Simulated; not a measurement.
Correlation energies from several functionals, in hartree. Species: Cm+ [Rn] 5f7 7s2; F2+ [He] 2s2 2p3; Lu53+ [Ar]; Lr3+ [Rn] 5f14; Ba2+ [Xe]. Method: non-relativistic Kohn-Sham, PBE, spin-polarised, spherical densities, point nucleus; computed with a radial shooting solver on a logarithmic mesh with Libxc functionals. Every spin shell is full or empty, so the densities are truly spherical. Functionals are evaluated on that one density, not self-consistently.

functional,Cm+,F2+,Lu53+,Lr3+,Ba2+
PW92,-10.091,-0.48652,-2.3241,-10.980,-5.2977
PZ,-10.095,-0.47839,-2.3323,-10.994,-5.2984
Chachiyo,-9.9791,-0.47055,-2.3104,-10.871,-5.2307
PBE,-6.0119,-0.19438,-0.89918,-6.6199,-2.9769
PBEsol,-6.7100,-0.23476,-1.0592,-7.3619,-3.3623
LYP,-5.1890,-0.21837,-0.95040,-5.6298,-2.7935
PW91,-6.4404,-0.21806,-1.0726,-7.0802,-3.2157
OP (B88),-5.0955,-0.22042,-0.96007,-5.5637,-2.7200
revTPSS,-6.0572,-0.20707,-0.91333,-6.6601,-3.0123
SCAN,-6.0830,-0.19598,-0.90538,-6.6777,-2.9652
r2SCAN,-6.0941,-0.19733,-0.91353,-6.6789,-2.9846
Tao-Mo,-5.8963,-0.16787,-0.84983,-6.5038,-2.8800

Run times: 5 timed runs behind this took 0.08 to 0.32 s of wall time each (median 0.19 s), on one thread (processor not recorded).
